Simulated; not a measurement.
Ta(NSiMe3)Cl3 (C₃H₉Cl₃NSiTa). The state is a singlet with charge 0. Geometry PBE0-D4/def2-SVP; atoms count from 1.

Cartesian coordinates in Å:
```
Ta -2.183 0.503 -1.940
N -0.902 0.207 -0.788
Si 0.407 -0.094 0.366
C 0.668 1.484 1.342
C 1.931 -0.548 -0.624
C -0.136 -1.504 1.474
H -0.247 1.764 1.887
H 1.480 1.359 2.077
H 0.937 2.317 0.674
H 2.787 -0.743 0.042
H 1.753 -1.452 -1.226
H 2.210 0.268 -1.309
H -1.056 -1.242 2.019
H -0.335 -2.412 0.884
H 0.645 -1.741 2.214
Cl -2.613 -1.522 -2.955
Cl -1.368 2.076 -3.415
Cl -3.978 1.281 -0.720
```

In the def2 sets Ta takes a core potential; there is no spin–orbit coupling.

Q: Estimate the Mulliken populations from the PBE0/def2-TZVP orbitals of the program.

A: 
```json
{"atom": "Ta1", "charge (e)": "1.20", "d electrons": "2.89"}
{"atom": "N2", "charge (e)": "-0.49", "d electrons": "–"}
{"atom": "Si3", "charge (e)": "0.40", "d electrons": "–"}
{"atom": "C4", "charge (e)": "-0.47", "d electrons": "–"}
{"atom": "C5", "charge (e)": "-0.47", "d electrons": "–"}
{"atom": "C6", "charge (e)": "-0.47", "d electrons": "–"}
{"atom": "H7", "charge (e)": "0.14", "d electrons": "–"}
{"atom": "H8", "charge (e)": "0.13", "d electrons": "–"}
{"atom": "H9", "charge (e)": "0.14", "d electrons": "–"}
{"atom": "H10", "charge (e)": "0.13", "d electrons": "–"}
{"atom": "H11", "charge (e)": "0.14", "d electrons": "–"}
{"atom": "H12", "charge (e)": "0.14", "d electrons": "–"}
{"atom": "H13", "charge (e)": "0.14", "d electrons": "–"}
{"atom": "H14", "charge (e)": "0.14", "d electrons": "–"}
{"atom": "H15", "charge (e)": "0.13", "d electrons": "–"}
{"atom": "Cl16", "charge (e)": "-0.32", "d electrons": "–"}
{"atom": "Cl17", "charge (e)": "-0.32", "d electrons": "–"}
{"atom": "Cl18", "charge (e)": "-0.32", "d electrons": "–"}
```
Mulliken values and Mayer orders depend strongly on the basis.

Q: And the Mayer bond orders between bonded heavy atoms (over 0.3)?

A: Ta1–N2 2.19 (1.75 Å); Ta1–Cl16 1.09 (2.31 Å); Ta1–Cl17 1.09 (2.31 Å); Ta1–Cl18 1.09 (2.31 Å); N2–Si3 0.94 (1.77 Å); Si3–C4 1.01 (1.87 Å); Si3–C5 1.01 (1.87 Å); Si3–C6 1.01 (1.87 Å).
